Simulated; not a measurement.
Reactions of CH7GeNS (`[CH3][GeH]([NH2])[SH]`).

Program: an electronic-structure code. Geometries: PBE0-D4/def2-TZVP. ΔE: electronic, gas phase. CCSD(T)/CBS is the MP2 limit (def2-TZVPP, def2-QZVPP) plus CCSD(T) − MP2 in def2-TZVPP, frozen cores. This one scheme is used for every species. DFT in def2-TZVPP. B3LYP here is the variant with VWN-RPA as its local correlation; programs differ in this. For Ge outer-core shells are correlated without core-valence functions, which leaves a few kJ/mol of doubt a bond. Scalar relativity is left out up to krypton. Each species was taken in one conformer, which may not be the lowest.

```csv
reaction,HF/CBS(def2) (kcal/mol),B3LYP-D4 (kcal/mol),ωB97X-V (kcal/mol),CCSD/CBS(def2) (kcal/mol)
`[CH3][GeH]([NH2])[SH]` → `[CH3][Ge][NH2]` + H₂S,30.8,28.7,34.7,32.0
`[CH3][GeH]([NH2])[SH]` + SiH₄ → `[CH3][GeH]([SiH3])[SH]` + NH₃,2.5,-2.4,-1.2,-1.6
`[CH3][GeH]([NH2])[SH]` + H–F → `[CH3][GeH]([NH2])[F]` + H₂S,-13.0,-8.6,-9.6,-7.5
`[CH3][GeH]([NH2])[SH]` + NH₃ → `[CH3][GeH]([NH2])[NH2]` + H₂S,8.8,10.5,9.7,9.6
`[CH3][GeH]([NH2])[SH]` + H₂O → `[NH2][GeH]([OH])[SH]` + CH₄,-16.2,-14.0,-13.8,-11.9
`[CH3][GeH]([NH2])[SH]` + `C=O` → `[CH3][GeH]([NH2])[CH]=O` + H₂S,19.3,16.9,17.0,17.7
`[CH3][GeH]([NH2])[SH]` + BH₃ → `[BH2][GeH]([CH3])[NH2]` + H₂S,19.0,16.8,16.6,16.1
`[CH3][GeH]([NH2])[SH]` → CH₄ + `[NH2][Ge][SH]`,2.1,-1.4,6.5,4.3
`[CH3][GeH]([NH2])[SH]` + H₂ → `[CH3][GeH2][SH]` + NH₃,-6.2,-2.7,-2.8,-3.2
`[CH3][GeH]([NH2])[SH]` + HCl → `[CH3][GeH]([SH])[Cl]` + NH₃,-19.5,-19.1,-18.4,-17.8
```

(1) Give the CCSD(T)/CBS values in the same order. (Estimate.)

Largest T1 diagnostic: 0.015, for `C=O`.

Answers

(1) Computed: 32.4, -2.0, -6.8, 10.0, -11.9, 17.5, 16.2, 4.3, -2.2, -17.8 kcal/mol.

Wall times of runs on species here (2 to 12 atoms): PBE0-D4/def2-TZVPP single point (21 runs), 0.05 to 8.6 s each on 2 to 4 threads; MP2/def2-QZVPP single point (9 runs), 3.7 to 72 s each on 2 to 4 threads, plus one NVIDIA H100 GPU for one of the runs. They ran on various AMD EPYC, Arm Neoverse and Intel Xeon processors (where recorded). Some hosts and some GPUs were shared with other jobs. The program was a development build.
